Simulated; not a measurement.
The numbers below are computed, except where a source is named.
Ac3+, 86 electrons, occupied as [Rn] (the NIST ground configuration). Code: a radial shooting solver on a logarithmic mesh with Libxc functionals. Model: scalar-relativistic Kohn-Sham, OLYP, spin-unpolarised, spherical densities, finite nucleus; Fermi nuclear charge, rms radius 5.6697 fm. Some entries of the table are withheld. Estimate them.

orbital,occ.,eigenvalue (eV),<r^2> (bohr^2),r(max) (bohr)
1s,2,-107001.4,0.0002874,0.008619
2s,2,-19783.53,0.004311,0.05081
2p,6,-16629.89,0.003791,0.04303
3s,2,(1),0.02761,0.1435
3p,6,-4068.628,0.02925,0.1455
3d,10,-3260.627,(2),0.1187
4s,2,-1247.682,(3),0.3203
4p,6,-958.3265,0.1491,(4)
4d,10,-653.2356,0.1636,0.3444
4f,14,-324.7318,0.1682,0.3015
5s,2,-285.2590,0.5690,0.6736
5p,6,-197.7713,0.7245,0.7479
5d,10,-102.5870,1.043,0.8554
6s,2,-62.2886,2.798,1.459
6p,6,-41.3007,4.104,(5)

Answer. 
(1) 3s eigenvalue (eV): -4952.420
(2) 3d <r^2> (bohr^2): 0.02429
(3) 4s <r^2> (bohr^2): 0.1286
(4) 4p r(max) (bohr): 0.3408
(5) 6p r(max) (bohr): 1.733

Run time: the calculation behind this needed 0.16 s of wall time on one thread (processor not recorded).
